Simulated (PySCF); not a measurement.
NICS in rings of unrelated molecules.

Probes without a nucleus sit at each ring's centroid and 1 Å off its mean plane on both sides; NICS is minus the shielding there, NICSzz its component along the normal. Level: GIAO PBE0/pcSseg-1 (PySCF, non-relativistic, gas phase) on the GFN2-xTB geometries, one conformer each. Atom numbers follow the mapped SMILES.

**Question.** Order these rings by mean NICS(1)zz, lowest (most negative) first (ppm).
A. ring N5–C6–C7–C8–N10 in `[CH3:1][CH2:2][CH2:3][CH2:4][n:5]1[cH:6][cH:7][c:8]([CH3:9])[n:10]1`
B. ring P4–C6–C7–C8–C9 in `[CH:1]#[C:2][CH2:3][P@@:4]1(=[O:5])[CH2:6][CH2:7][CH:8]=[C:9]1[F:10]`
C. ring C5–C6–C7–C8–C9–C10 in `[CH:1]#[C:2][C:3](=[O:4])[c:5]1[cH:6][cH:7][cH:8][cH:9][cH:10]1`
D. ring C3–C4–C7–P8–C9 in `[CH2:1]=[CH:2][c:3]1[c:4]([O:5][CH3:6])[cH:7][pH:8][c:9]1[F:10]`
E. ring C2–C3–C4–C5–C7 in `[CH3:1][C@@H:2]1[CH2:3][CH2:4][C@H:5]([OH:6])[CH2:7]1`
F. ring C4–C5–C6–C7 in `[F:1][C:2]1=[CH:3][C@@H:4]2[CH:5]=[CH:6][C@H:7]12`
G. ring C3–C4–C5–C6–C9–C10 in `[H]/[N:1]=[CH:2]\[C@@H:3]1[CH2:4][CH:5]=[C:6]([CH2:7][NH2:8])[CH2:9][CH2:10]1`

**Answer.** A (-29.1), C (-27.6), D (-7.4), B (-3.9), E (-2.7), F (-1.5), G (0.8).

| SMILES | ring | NICS(0) | NICS(1) | NICS(1)zz | HOMA | rms pucker (Å) | ring atoms with four or more neighbours |
| --- | --- | --- | --- | --- | --- | --- | --- |
| CCCCn1ccc(C)n1 | 5-membered ring with 2 N; formal bonds all aromatic | -12.7 | -11.5 | -29.1 | 0.95 | 0.00 | 0 |
| C#CC(=O)c1ccccc1 | 6-membered carbocycle; formal bonds all aromatic | -8.1 | -11.2 | -27.6 | 0.99 | 0.00 | 0 |
| C=Cc1c(OC)c[pH]c1F | 5-membered ring with P; bonds drawn aromatic by RDKit's count | -7.2 | -5.2 | -7.4 | 0.03 | 0.04 | 0 |
| C#CC[P@@]1(=O)CCC=C1F | 5-membered ring with P; formal bonds 1 double, 4 single | -5.1 | -3.6 | -3.9 | – | 0.09 | 3 |
| C[C@@H]1CC[C@H](O)C1 | 5-membered carbocycle; formal bonds all single | -5.1 | -3.6 | -2.7 | – | 0.17 | 5 |
| FC1=C[C@@H]2C=C[C@H]12 | 4-membered carbocycle; formal bonds 1 double, 3 single | -1.1 | -2.2 | -1.5 | – | 0.00 | 2 |
| [H]/N=C\[C@@H]1CC=C(CN)CC1 | 6-membered carbocycle; formal bonds 1 double, 5 single | -0.3 | -1.1 | 0.8 | – | 0.20 | 4 |

NICS(0) ties some rings at the printed digit and otherwise keeps the order. The isotropic NICS(1) ties some rings at the printed digit and otherwise keeps the order. HOMA uses Krygowski's 1993 parameters; it is left out where a ring has a four-coordinate atom, a triple bond, no multiple bond or a kind of bond without parameters. NICS(1) and NICS(1)zz are means over the two faces.

Cost: 7 timed runs behind this (PBE0/pcSseg-1 NMR shielding; inputs of 12 to 24 atoms) took 48 s to 3 min of wall time each (median 88 s), on one thread of Intel Xeon at 2.5 GHz (where recorded). Some hosts were shared with other jobs.
